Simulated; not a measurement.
Trial structure: BHN (intended: SMILES [B]=N), bond N2-H3 stretched by 1.4 A.

```xyz
3

B      1.6238    -0.0651     0.0358
N      0.3832    -0.0195     0.0083
H     -2.0070     0.0846    -0.0442
```
Charge 0, spin multiplicity 2.

### Question
Does this structure survive relaxation with frozen-core MP2/def2-TZVP, unrestricted as run, and what comes out?

### Answer
After 13 energy evaluations the energy has fallen by 28.20 kJ/mol and it ends as separated BN + H (closest contact N2···H3 4.0 Å). The end point (Cs): very flat minimum (lowest mode 4 cm⁻¹; its symmetry is not resolved).

Final geometry:
```xyz
3

B      2.2185    -0.0568     0.0499
N      0.9044    -0.0922     0.0183
H     -3.1229     0.1490    -0.0682
```

Another start of this set ends 550.0 kJ/mol lower at this level (the intended structure, SMILES [B]=N; C∞v). <S²> of the reference determinant is 1.80 against 0.75 for a pure state, so the energy is that of a mixture of spin states. Which piece holds the spin is not read from the run. Distances between the pieces and their soft modes are only loosely converged. Bonds are judged by distance (1.2 times the sum of covalent radii, 1.32 for bridging hydrogen, 1.5 where pieces are held stiffly; atoms across a flat four-ring of two O, N, S or halogen bridges, and doubly bridged s-block atoms, are not joined).
